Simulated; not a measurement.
Reactions of CH$_{5}$GaO (`C[O][GaH2]`).

Calculated with an electronic-structure code (gas phase, PBE0-D4/def2-TZVP geometries, no zero-point term in ΔE). CBS: MP2 limit from def2 TZ/QZ plus the TZ coupled-cluster correction, frozen cores. This one scheme is used for every species. Functionals use def2-TZVPP. Open shells (•) are unrestricted, without spin–orbit coupling. def2 core potentials past Kr. For Ga, Se, Sn outer-core shells are correlated without core-valence functions, which leaves a few kJ/mol of doubt a bond. Scalar relativity is left out up to krypton. One conformer a species, not always the lowest. Close contacts that the SMILES don't draw, and that count in the energies: Ga···O 2.21 Å in `OB[NH][GaH2]`.

| reaction | CCSD(T)/CBS(def2) (kJ/mol) |
| --- | --- |
| `C[O][GaH2]` + `[CH3][AlH][O][SiH2]C` → `C[O][GaH][CH3]` + `[CH3][AlH][O][SiH3]` | ? |
| `C[O][GaH2]` + `NBO` → `OB[NH][GaH2]` + CH₃OH | 26 |
| `C[O][GaH2]` + `PP` → `P[PH][GaH2]` + CH₃OH | 13 |
| `C[O][GaH2]` + `FC1([SeH])O[SiH2]1` → `C[O][GaH][SeH]` + `FC1O[SiH2]1` | -152 |
| `C[O][GaH2]` + `[CH3]`• → `C[O][GaH]`• + CH₄ | ? |
| `C[O][GaH2]` + `CBCl` → `Cl[BH][GaH2]` + `COC` | 177 |
| `C[O][GaH2]` + `[NH2][SnH]([OH])[F]` → `C[O][GaH][OH]` + `[NH2][SnH2][F]` | -33 |

Q: Fill in the missing values. (Best estimate.)

A: Computed: `C[O][GaH2]` + `[CH3][AlH][O][SiH2]C` → `C[O][GaH][CH3]` + `[CH3][AlH][O][SiH3]`: +8.2 kJ/mol; `C[O][GaH2]` + `[CH3]`• → `C[O][GaH]`• + CH₄: -109.4 kJ/mol.

Largest T1 diagnostic: 0.018, for `C[O][GaH]`•.

Wall times of runs on species here (4 to 14 atoms): PBE0-D4/def2-TZVPP single point (21 runs), 0.25 to 7 s each on 2 to 4 threads; PBE0-D4/def2-TZVP vibrational analysis (18 runs), 1.7 s to 3.6 min each on 2 to 4 threads, plus one NVIDIA H100 GPU for one of the runs. They ran on various AMD EPYC and Arm Neoverse processors (where recorded). Some hosts and some GPUs were shared with other jobs. The program was a development build.
